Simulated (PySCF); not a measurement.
H5InO, neutral, multiplicity 1. Atoms are numbered in the order given.

```xyz
7

In    -0.3953    -0.0049     0.0000
H     -0.7630     1.6766     0.0000
H     -0.3968    -0.8942    -1.4877
H     -0.3968    -0.8942     1.4877
O      2.0246     0.1293     0.0000
H      2.3639    -0.3425    -0.7706
H      2.3639    -0.3425     0.7706
```
Charge 0, spin multiplicity 1.

Geometry: r2SCAN-D4/def2-TZVP. The def2 effective core potentials stand for the cores of In; spin–orbit coupling is left out.

Computed with r2SCAN-D4/def2-TZVP in PySCF.

Frequencies are harmonic and unscaled.

| mode | ν (cm⁻¹) | IR (km/mol) | Raman (Å⁴/amu) | depolarisation | moving atoms (share of kinetic energy) |
|---|---|---|---|---|---|
| 1 | 82 | 43.7 | 0.6 | 0.75 | H 98 % |
| 2 | 229 | 17.5 | 0.1 | 0.11 | O 77 %, In 14 %, H 9 % |
| 3 | 257 | 4.2 | 11.7 | 0.75 | H 99 % |
| 4 | 291 | 105.3 | 16.2 | 0.74 | H 97 % |
| 5 | 424 | 196.5 | 7.7 | 0.70 | H 85 %, O 14 % |
| 6 | 540 | 4.6 | 11.2 | 0.75 | H 92 % |
| 7 | 598 | 179.3 | 14.0 | 0.75 | H 98 % |
| 8 | 604 | 190.7 | 14.9 | 0.75 | H 98 % |
| 9 | 645 | 195.3 | 0.8 | 0.49 | H 97 % |
| 10 | 1622 | 85.7 | 2.5 | 0.74 | H 93 % |
| 11 | 1762 | 370.0 | 84.7 | 0.75 | H 99 % |
| 12 | 1770 | 176.2 | 229.9 | 0.12 | H 99 % |
| 13 | 1808 | 182.4 | 225.6 | 0.15 | H 99 % |
| 14 | 3764 | 42.2 | 75.9 | 0.06 | H 96 % |
| 15 | 3866 | 92.4 | 26.7 | 0.75 | H 93 % |
